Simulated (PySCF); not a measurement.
**NMR data sheet: C$_{5}$H$_{9}$BO$_{2}$**

* Formula: C5H9BO2
* SMILES: C1COB(C2CC2)O1
* Point group of the computed structure: C1
* Carbon signals: 3
* Proton signals: 4

Bonds (- single, = double, # triple, : aromatic): C1-C2, C2-O3, O3-B4, B4-C5, C5-C6, C6-C7, B4-O8, O8-C1, C7-C5. C1 carries H9, H10; C2 carries H11, H12; C5 carries H13; C6 carries H14, H15; C7 carries H16, H17. H15, H17 are cis to B4 on the ring; H14, H16 are trans to B4 on the ring.

Calculated, not measured (PySCF 2.14): structure optimised with PBE0-D3(BJ)/def2-SVP, J: B3LYP/pcJ-1 (spin–dipole term only in couplings to heteroatoms), shielding tensors at B3LYP/pcSseg-1 (GIAO). One computed conformer, no relativistic terms, equivalent nuclei averaged, isolated molecule.

δ = σ(ref) − σ, references computed at the same level: ¹H, ¹³C against TMS; ¹¹B vs BF3·OEt2; ¹⁷O against H2O.

| carbon | δC, type | δH (multiplicity, J in Hz) | HMBC from (abs. J ≥ 3 Hz) | span of the C tensor (ppm) |
| --- | --- | --- | --- | --- |
| C1/C2 | 69.5, CH2 | 4.09 (s) | – | 85 |
| C5 | -6.8, CH | -0.14 (m) | – | 86 |
| C6/C7 | 6.2, CH2 | H14 0.55 (m); H15 0.52 (m) | – | 61 |

Other nuclei:
```
atoms  nucleus                                   environment  δ (ppm)  σ (ppm)
   B4      ¹¹B  boron bonded to C, 2 O, in a 5-membered ring     34.9     62.9
O3/O8      ¹⁷O   oxygen bonded to C, B, in a 5-membered ring    125.2    208.8
```

Selected couplings (Hz, signed; the shortest-range and largest first, 30 at most; isotopes ¹³C, ¹H, ¹¹B): ¹J(C6,H15) 172.2, ¹J(C6,H14) 169.3, ¹J(C5,H13) 159.2, ¹J(C1,H9) 152.4, ¹J(B4,C5) 100.1, ¹J(C5,C6) 10.2, ²J(H14,H15) -3.7, ²J(B4,H13) -1.9, ²J(B4,C6) -1.3, ³J(H13,H14) 10.6, ³J(H13,H15) 6.8, ³J(H14,H17) 6.4, ³J(B4,H15) 5.4, ³J(B4,H14) 3.4, ³J(C1,C5) 2.6, ³J(B4,H9) 2.0.

1. δC 69.5: sp3 CH2 bonded to O; the inductive effect lowers its shielding.
2. δC 6.2, -6.8: three-membered-ring carbon; carbons of three-membered rings are unusually shielded.
3. δH 4.09: hydrogen on an sp3 CH2 bonded to O; its carbon carries O, an electronegative neighbour.
4. δH 0.55, 0.52, -0.14: hydrogen on a three-membered-ring carbon; cyclopropane-type protons are shielded by the ring.

A carbon bonded to boron is broadened by the quadrupolar boron nucleus and is often missing from a measured spectrum. Multiplet labels drop couplings under 1 Hz and merge nearly equal ones. Couplings among chemically equivalent protons are left out too, so labels in AA′BB′ or AA′XX′ sets are apparent multiplicities. Unscaled 3J(H,H) at this level run about 10 % above measured values. Shifts are as computed. Against solution values, carbons near 30 ppm lie about +2 ppm off and those near 130 ppm about +6 ppm. Of 1313 compounds with measured shifts, 239 miss one by over three times the rms of a fit or turn the order of signals round; such compounds aren't used in these exercises. Experimental scales use liquid or dissolved standards, which lie at an offset from isolated H2O (liquid H2O: subtract about 36 ppm).

Wall times with 17 atoms in the input: B3LYP/pcSseg-1 NMR shielding, 43 s; B3LYP/pcJ-1 indirect spin-spin coupling, 2.6 min. They ran on one thread of Arm Neoverse N1. This isn't a like-for-like benchmark. The hosts were shared with other jobs.
